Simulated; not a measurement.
Input and output for closo-1,5-C2B3 (C2H5B3).

```yaml
crystal:
  periodic: [false, false, false]
  atoms:
    - {symbol: B, position_ang: [0.124452, 0.672544, 0.815764]}
    - {symbol: B, position_ang: [0.664026, -0.823857, -0.116698]}
    - {symbol: C, position_ang: [0.684191, 0.641112, -0.632916]}
    - {symbol: C, position_ang: [-0.684193, -0.641109, 0.632917]}
    - {symbol: B, position_ang: [-0.788477, 0.151307, -0.699070]}
    - {symbol: H, position_ang: [0.264457, 1.429220, 1.733621]}
    - {symbol: H, position_ang: [1.411138, -1.750789, -0.247999]}
    - {symbol: H, position_ang: [1.340196, 1.255814, -1.239784]}
    - {symbol: H, position_ang: [-1.340196, -1.255808, 1.239791]}
    - {symbol: H, position_ang: [-1.675586, 0.321565, -1.485626]}
basis:
  gaussian: {orbitals: aug-cc-pVDZ}
hamiltonian: {xc: {name: SVWN5}, pseudopotentials: {relativity: none}}
output: {forces: true}
```

```sh
$ dft run in.yaml --threads 2 --pin off --events-out ev --progress --plain --max-ram 4352MiB
```

Shortened log:

```
Functional definition: SVWN5
1361 factors; their error is unknown
mean field evaluation 1: about -4123.8040 eV, gradient 8.0e1 eV
mean field evaluation 2: about -4079.2048 eV, gradient 1.5e2 eV
mean field evaluation 4: about -4141.3977 eV, gradient 5.1e0 eV
mean field evaluation 8: about -4141.4700 eV, gradient 9.1e-3 eV
mean field evaluation 16: about -4141.4161 eV, gradient 7.0e-4 eV
mean field -4141.41606739 eV, -152.1942333238 hartree, gradient 1.6e-5 eV, S^2 0.000000; 0 other end points of the search recorded, 0 dependent functions left out
reference -4141.41619993 eV, -152.1942381947 hartree; 16, 16 occupied and 144, 144 virtual orbitals, 1361 factors
Total energy: -4141.41619993 eV, -152.1942381947 hartree
Atom 0 at     0.124452     0.672544     0.815764 Å, force    -0.051147    -0.275975    -0.334599 eV/Å
Atom 1 at     0.664026    -0.823857    -0.116698 Å, force    -0.272446     0.338028     0.047828 eV/Å
Atom 2 at     0.684191     0.641112    -0.632916 Å, force    -0.176311    -0.165240     0.163048 eV/Å
Atom 3 at    -0.684193    -0.641109     0.632917 Å, force     0.176359     0.165211    -0.162967 eV/Å
Atom 4 at    -0.788477     0.151307    -0.699070 Å, force     0.323546    -0.062021     0.286701 eV/Å
Atom 5 at     0.264457     1.429220     1.733621 Å, force     0.009629     0.051991     0.063021 eV/Å
Atom 6 at     1.411138    -1.750789    -0.247999 Å, force     0.051314    -0.063676    -0.009016 eV/Å
Atom 7 at     1.340196     1.255814    -1.239784 Å, force     0.161206     0.151049    -0.149105 eV/Å
Atom 8 at    -1.340196    -1.255808     1.239791 Å, force    -0.161199    -0.151044     0.149088 eV/Å
Atom 9 at    -1.675586     0.321565    -1.485626 Å, force    -0.060952     0.011677    -0.053999 eV/Å
Dipole moment:     0.000000    -0.000001    -0.000001 e Å
```

Hardware: 2 threads of Arm Neoverse N1 on a shared host. Wall time 3.4 s.
